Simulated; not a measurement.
Reactions of C2H7AlBClO (`[CH3][Al]([CH3])[O]BCl`).

Gas-phase electronic energies from the program, PBE0-D4/def2-TZVP geometries. CBS: MP2 limit from def2 TZ/QZ plus the TZ coupled-cluster correction, frozen cores. This one scheme is used for every species. DFT in def2-TZVPP. def2 core potentials past Kr. For Se, Te outer-core shells are correlated without core-valence functions, which leaves a few kJ/mol of doubt a bond. Scalar relativity is left out up to krypton. One conformer a species, not always the lowest. Close contacts that the SMILES don't draw, and that count in the energies: Cl···Al 2.55 Å in `[CH3][Al]([CH3])[O]BCl`.

```
                                                                        reaction  ωB97X-V (kJ/mol)  r2SCAN-D4 (kJ/mol)  PBE-D4 (kJ/mol)  CCSD(T)/CBS(def2) (kJ/mol)
          `[CH3][Al]([CH3])[O]BCl` + `CC=O` → `O=CCBCl` + `[CH3][Al]([CH3])[OH]`               157                 161              154                         157
                `[CH3][Al]([CH3])[O]BCl` + HCl → `[CH3][Al]([CH3])[Cl]` + `OBCl`               -16                 -13              -15                         -12
              `[CH3][Al]([CH3])[O]BCl` + H₂Te → `[CH3][Al]([CH3])[TeH]` + `OBCl`                37                  37               27                          32
              `[CH3][Al]([CH3])[O]BCl` + H₂Se → `[CH3][Al]([CH3])[SeH]` + `OBCl`                33                  33               26                          31
`[CH3][Al]([CH3])[O]BCl` + `OC(F)(F)F` → `FC(F)(F)OBCl` + `[CH3][Al]([CH3])[OH]`                46                  51               51                          48
       `[CH3][Al]([CH3])[O]BCl` + `CC(C)S` → `CC(C)[S][Al]([CH3])[CH3]` + `OBCl`                47                  47               38                          46
```

Largest T1 diagnostic: 0.014, for `O=CCBCl`.

Wall times of runs on species here (2 to 20 atoms): PBE0-D4/def2-TZVPP single point (15 runs), 0.2 to 6.5 s each on 2 to 4 threads, plus one NVIDIA H100 GPU for 2 of the runs; PBE0-D4/def2-TZVP vibrational analysis (12 runs), 1.5 s to 4.7 min each on 2 to 4 threads. They ran on various AMD EPYC and Arm Neoverse processors (where recorded). Some hosts and some GPUs were shared, so the times are rough. The program was a development build.
